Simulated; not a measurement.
Results of a calculation; reference values are marked as such.
Valence configurations of neutral radium (all share [Rn]). Level of theory: Dirac Kohn-Sham, PBE, spin-unpolarised, spherical densities, finite nucleus; open shells fill j = l - 1/2 first; Fermi nuclear charge, rms radius 5.7211 fm (a radial shooting solver on a logarithmic mesh with Libxc functionals). Energies are relative to 7s2; eigenvalues in eV.

valence      E (eV)  e(5f5/2)  e(6d3/2)  e(7p1/2)  e(7s1/2)
7s2           0.000         -         -         -    -3.279
6d2           3.733         -    -1.051         -         -
5f1 7s1       4.429    -0.377         -         -    -5.459
6d1 7s1       1.851         -    -1.186         -    -3.058
7s1 7p1       2.025         -         -    -1.772    -3.836
5f0.5 7s1.5   1.975    -0.279         -         -    -4.842
7s1.5 7p0.5   1.002         -         -    -1.544    -3.570
5f2           9.541    -0.474         -         -         -
5f1 6d1       5.937    -0.411    -3.706         -         -

NIST lists [Rn] 7s2 as the ground configuration; this level of theory agrees among the configurations tried. The energies are those of spherical spin-averaged densities, not of single terms.

Run times: 9 timed runs behind this needed 0.2 to 0.5 s of wall time each (median 0.21 s), on one thread (processor not recorded).
